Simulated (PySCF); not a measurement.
# Spin-rotation constants: SMILES C=CC(=C=O)[Se]C#N, C5H3NOSe

Geometry:
```json
{"atom": "C1", "x (Å)": "-1.249", "y (Å)": "-1.344", "z (Å)": "-0.112"}
{"atom": "C2", "x (Å)": "-1.169", "y (Å)": "-0.070", "z (Å)": "0.244"}
{"atom": "C3", "x (Å)": "-0.113", "y (Å)": "0.834", "z (Å)": "-0.161"}
{"atom": "C4", "x (Å)": "0.074", "y (Å)": "2.087", "z (Å)": "0.159"}
{"atom": "O5", "x (Å)": "0.308", "y (Å)": "3.199", "z (Å)": "0.385"}
{"atom": "Se6", "x (Å)": "1.306", "y (Å)": "0.308", "z (Å)": "-1.393"}
{"atom": "C7", "x (Å)": "2.340", "y (Å)": "-0.541", "z (Å)": "-0.148"}
{"atom": "N8", "x (Å)": "2.984", "y (Å)": "-1.077", "z (Å)": "0.636"}
{"atom": "H9", "x (Å)": "-0.506", "y (Å)": "-1.804", "z (Å)": "-0.744"}
{"atom": "H10", "x (Å)": "-2.056", "y (Å)": "-1.970", "z (Å)": "0.221"}
{"atom": "H11", "x (Å)": "-1.913", "y (Å)": "0.382", "z (Å)": "0.886"}
```

Method: PySCF, GIAO CAM-B3LYP/pcSseg-1 magnetisability, rotational g tensor and spin-rotation constants, non-relativistic, gas phase. Geometry: GFN2-xTB.

The calculation is non-relativistic, which matters for the atoms heavier than Zn.

Give the nuclear spin-rotation constants along the inertial axes (H = +C I·J) beside the isotropic shieldings.

Rotational constants 1.6313, 1.2450, 0.9790 GHz. A star marks the isotopologue with that one atom substituted, in its own axes.
```csv
atom,isotope,Caa (kHz),Cbb (kHz),Ccc (kHz),mean (kHz),σ (ppm)
N8,14N,0.295,0.326,0.104,0.242,-89.3
H9,1H,0.089,-0.105,-0.091,-0.036,25.9
H10,1H,-0.159,0.099,-0.110,-0.057,26.3
H11,1H,0.081,-0.098,-0.087,-0.035,25.3
C1,13C*,0.580,0.483,0.154,0.406,63.2
C2,13C*,0.600,0.508,0.154,0.421,56.6
C3,13C*,0.346,0.244,0.147,0.246,138.8
C4,13C*,0.669,0.403,0.502,0.525,-13.7
O5,17O*,-0.542,-0.397,-0.418,-0.452,-46.2
Se6,77Se*,2.016,2.451,2.025,2.164,1496.6
C7,13C*,0.507,0.557,0.131,0.399,65.8
```
For the geometry as given, no vibrational averaging.

How do the rotational constants and the g tensor change when H9, H10, H11 are replaced by deuterium?

Constants 1.5117, 1.2245, 0.9250 GHz; g -0.0216, -0.0239, -0.0093, against -0.0228, -0.0245, -0.0099 before.

The PySCF run behind this (11 atoms in its input) needed 40 s (wall time) on one thread of Arm Neoverse V1, with a peak memory of 0.9 GiB. The host was shared with other jobs, which can slow a run.
